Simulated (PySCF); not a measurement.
PySCF was given this input:
```python
from pyscf import gto, scf, dft

mol = gto.Mole()
mol.atom = '''
    C    -0.614200    1.115900    0.564100
    C    -0.090100    0.020200   -0.360400
    C     1.350600   -0.341200   -0.009000
    N    -0.920200   -1.166700   -0.188500
    H     0.003100    2.006700    0.485700
    H    -0.600200    0.761000    1.590700
    H    -1.637000    1.378100    0.303300
    H    -0.112200    0.399900   -1.401700
    H     1.723600   -1.114300   -0.677000
    H     1.391800   -0.716300    1.009700
    H     1.993000    0.530900   -0.094600
    H    -0.602700   -1.912700   -0.798200
    H    -1.885400   -0.961400   -0.424100
'''
mol.basis = '3-21g'
mol.charge = 0
mol.spin = 2
mol.verbose = 4
mol.build()

mf = dft.UKS(mol)
mf.xc = 'camb3lyp'
mf.kernel()
mf.analyze()
```

Q: Predict the dipole moment from CAMB3LYP/3-21G in PySCF.

A: 1.21 D

Q: What number of basis functions does CAMB3LYP/3-21G give?

A: 54

Q: What is the computed energy of the highest occupied spin-up orbital in this triplet (CAMB3LYP/3-21G)?

A: -0.46 eV

Q: Predict the <S^2> from CAMB3LYP/3-21G.

A: 2.003

Q: What nuclear repulsion energy does CAMB3LYP/3-21G give?

A: 136.0884 Eh

The input sets a triplet (`mol.spin = 2`), which is an excited state of isopropylamine: its ground state is a closed-shell singlet. The dipole moment and orbital energy belong to the triplet on which the SCF converged, which isn't shown to be the lowest triplet.
